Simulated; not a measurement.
Reactions of CH3BrOZn (`[OH][Zn][CH2]Br`).

Gas-phase electronic energies from the program, PBE0-D4/def2-TZVP geometries. CCSD(T)/CBS is the MP2 limit (def2-TZVPP, def2-QZVPP) plus CCSD(T) − MP2 in def2-TZVPP, frozen cores. This one scheme is used for every species. DFT in def2-TZVPP. For Br outer-core shells are correlated without core-valence functions, which leaves a few kJ/mol of doubt a bond. Scalar relativity is left out up to krypton. One conformer a species, not always the lowest.

```tsv
reaction	CCSD(T)/CBS(def2) (kJ/mol)
`[OH][Zn][CH2]Br` + `CC[SiH2]F` → `C[CH2][Zn][OH]` + `F[SiH2]CBr`	12
`[OH][Zn][CH2]Br` + `N=C(O)[SiH3]` → `[OH][Zn][SiH3]` + `N=C(O)CBr`	-38
`[OH][Zn][CH2]Br` + silanol → `[OH][Zn][O][SiH3]` + `CBr`	-71
`[OH][Zn][CH2]Br` + HCl → `[OH][Zn][CH2]Cl` + HBr	14
`[OH][Zn][CH2]Br` + CH₄ → `C[CH2][Zn][OH]` + HBr	?
`[OH][Zn][CH2]Br` + `[SiH3]CO[SiH3]` → `[OH][Zn][O][SiH3]` + `[SiH3]CCBr`	?
`[OH][Zn][CH2]Br` + CH₃SH → `C[S][Zn][OH]` + `CBr`	-96
`[OH][Zn][CH2]Br` + NH₃ → `[NH2][Zn][OH]` + `CBr`	-25
`[OH][Zn][CH2]Br` + H₂S → `[OH][Zn][SH]` + `CBr`	-108
`[OH][Zn][CH2]Br` + `[SiH3]N([SiH3])[SiH2]Cl` → `[OH][Zn][N]([SiH3])[SiH3]` + `Cl[SiH2]CBr`	?
```

(1) Fill in the missing values. (Best estimate.)

Largest T1 diagnostic: 0.017, for `[NH2][Zn][OH]`.

Answers

(1) Computed: `[OH][Zn][CH2]Br` + CH₄ → `C[CH2][Zn][OH]` + HBr: +4.3 kJ/mol; `[OH][Zn][CH2]Br` + `[SiH3]CO[SiH3]` → `[OH][Zn][O][SiH3]` + `[SiH3]CCBr`: -144.2 kJ/mol; `[OH][Zn][CH2]Br` + `[SiH3]N([SiH3])[SiH2]Cl` → `[OH][Zn][N]([SiH3])[SiH3]` + `Cl[SiH2]CBr`: +24.6 kJ/mol.

Wall-clock times of runs on species here (2 to 13 atoms): PBE0-D4/def2-TZVPP single point (25 runs), 0.2 to 4.7 s each on 2 to 4 threads; PBE0-D4/def2-TZVP vibrational analysis (23 runs), 1.5 s to 3 min each on 2 to 4 threads, plus one NVIDIA H100 GPU for one of the runs. They ran on various AMD EPYC, Arm Neoverse and Intel Xeon processors (where recorded). Some hosts and some GPUs were shared with other jobs. The program was a development build.
